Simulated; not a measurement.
Geometry optimisation of C₂H₃ClSSi, SMILES `Cl[SiH2]C1=CS1`.

```yaml
crystal:
  periodic: [false, false, false]
  atoms:
    - {symbol: Cl, position_ang: [-2.428518, 0.941572, 0.726050]}
    - {symbol: Si, position_ang: [-0.468832, 1.180920, 0.074215]}
    - {symbol: C, position_ang: [0.317347, -0.471095, -0.077569]}
    - {symbol: C, position_ang: [0.563352, -1.751286, -0.076403]}
    - {symbol: S, position_ang: [2.116827, -1.047265, -0.625615]}
    - {symbol: H, position_ang: [0.295485, 1.995495, 1.073724]}
    - {symbol: H, position_ang: [-0.465740, 1.848572, -1.267804]}
    - {symbol: H, position_ang: [0.162079, -2.753813, 0.117801]}
basis:
  gaussian: {orbitals: def2-TZVP}
hamiltonian: {xc: pbe0, dispersion: d4}
relax: {f_tol: 0.005, max_steps: 150}
```

```sh
$ dft run in.yaml --threads 4 --pin off --events-out ev --progress --plain
```

Output, abridged:

```
Functional definition: PBE0
mean field -33345.32886317 eV, -1225.4182334457 hartree, gradient 2.3e-5 eV, S^2 0.000000; 0 other end points of the search recorded, 0 dependent functions left out
relax step   1: F+E_penalty+E_count = -33345.53055244 eV  Δ(F+E_penalty+E_count) = +0.000e0 eV  max|allowed force component| = 1.313e0 eV/Å  Δτ_max = 0.0000 Å  (31 SCF iters, accepted)
mean field -33345.37987171 eV, -1225.4201079751 hartree, gradient 9.2e-6 eV, S^2 0.000000; 0 other end points of the search recorded, 0 dependent functions left out
relax step   2: F+E_penalty+E_count = -33345.58348730 eV  Δ(F+E_penalty+E_count) = -5.293e-2 eV  max|allowed force component| = 3.963e-1 eV/Å  Δτ_max = 0.0446 Å  (35 SCF iters, accepted)
mean field -33345.38727362 eV, -1225.4203799904 hartree, gradient 8.6e-6 eV, S^2 0.000000; 0 other end points of the search recorded, 0 dependent functions left out
relax step   3: F+E_penalty+E_count = -33345.59160739 eV  Δ(F+E_penalty+E_count) = -8.120e-3 eV  max|allowed force component| = 1.752e-1 eV/Å  Δτ_max = 0.0238 Å  (35 SCF iters, accepted)
mean field -33345.38823123 eV, -1225.4204151819 hartree, gradient 8.6e-6 eV, S^2 0.000000; 0 other end points of the search recorded, 0 dependent functions left out
relax step   4: F+E_penalty+E_count = -33345.59256267 eV  Δ(F+E_penalty+E_count) = -9.553e-4 eV  max|allowed force component| = 1.119e-1 eV/Å  Δτ_max = 0.0099 Å  (35 SCF iters, accepted)
mean field -33345.38984236 eV, -1225.4204743898 hartree, gradient 8.4e-6 eV, S^2 0.000000; 0 other end points of the search recorded, 0 dependent functions left out
relax step   5: F+E_penalty+E_count = -33345.59439935 eV  Δ(F+E_penalty+E_count) = -1.837e-3 eV  max|allowed force component| = 5.676e-2 eV/Å  Δτ_max = 0.0136 Å  (35 SCF iters, accepted)
mean field -33345.39026669 eV, -1225.4204899834 hartree, gradient 8.5e-6 eV, S^2 0.000000; 0 other end points of the search recorded, 0 dependent functions left out
relax step   6: F+E_penalty+E_count = -33345.59473337 eV  Δ(F+E_penalty+E_count) = -3.340e-4 eV  max|allowed force component| = 1.094e-1 eV/Å  Δτ_max = 0.0159 Å  (35 SCF iters, accepted)
mean field -33345.39047037 eV, -1225.4204974686 hartree, gradient 8.8e-6 eV, S^2 0.000000; 0 other end points of the search recorded, 0 dependent functions left out
relax step   7: F+E_penalty+E_count = -33345.59502518 eV  Δ(F+E_penalty+E_count) = -2.918e-4 eV  max|allowed force component| = 2.131e-2 eV/Å  Δτ_max = 0.0076 Å  (36 SCF iters, accepted)
mean field -33345.39046558 eV, -1225.4204972928 hartree, gradient 8.9e-6 eV, S^2 0.000000; 0 other end points of the search recorded, 0 dependent functions left out
relax step   8: F+E_penalty+E_count = -33345.59509537 eV  Δ(F+E_penalty+E_count) = -7.019e-5 eV  max|allowed force component| = 1.051e-2 eV/Å  Δτ_max = 0.0079 Å  (36 SCF iters, accepted)
mean field -33345.39052688 eV, -1225.4204995454 hartree, gradient 8.9e-6 eV, S^2 0.000000; 0 other end points of the search recorded, 0 dependent functions left out
relax step   9: F+E_penalty+E_count = -33345.59512043 eV  Δ(F+E_penalty+E_count) = -2.506e-5 eV  max|allowed force component| = 6.881e-3 eV/Å  Δτ_max = 0.0061 Å  (36 SCF iters, accepted)
mean field -33345.39050160 eV, -1225.4204986162 hartree, gradient 8.8e-6 eV, S^2 0.000000; 0 other end points of the search recorded, 0 dependent functions left out
relax step  10: F+E_penalty+E_count = -33345.59512620 eV  Δ(F+E_penalty+E_count) = -5.766e-6 eV  max|allowed force component| = 1.562e-3 eV/Å  Δτ_max = 0.0014 Å  (37 SCF iters, accepted)
mean field -33345.39050160 eV, -1225.4204986162 hartree, gradient 8.8e-6 eV, S^2 0.000000; 1 other end points of the search recorded, 0 dependent functions left out
Total energy: -33345.59515777 eV, -1225.4280195920 hartree
Atom 0 at    -2.379967     0.898971     0.713185 Å, force     0.001511     0.000230    -0.000515 eV/Å
Atom 1 at    -0.453784     1.166474     0.070273 Å, force    -0.001562    -0.000174     0.000558 eV/Å
Atom 2 at     0.351076    -0.461714    -0.088641 Å, force    -0.000103     0.000071    -0.000018 eV/Å
Atom 3 at     0.538815    -1.728339    -0.069832 Å, force    -0.000075    -0.000153     0.000031 eV/Å
Atom 4 at     2.087494    -1.027114    -0.617245 Å, force     0.000102    -0.000226    -0.000025 eV/Å
Atom 5 at     0.284985     1.973530     1.064655 Å, force     0.000109     0.000041     0.000454 eV/Å
Atom 6 at    -0.468029     1.827454    -1.252156 Å, force    -0.000155    -0.000054    -0.000428 eV/Å
Atom 7 at     0.131409    -2.706162     0.124161 Å, force     0.000173     0.000266    -0.000057 eV/Å
Dipole moment:    -0.161205    -0.083431     0.057615 e Å
```

Hardware: 4 threads of a server CPU on a shared host. Wall time 39 s, peak host memory 0.54 GiB.
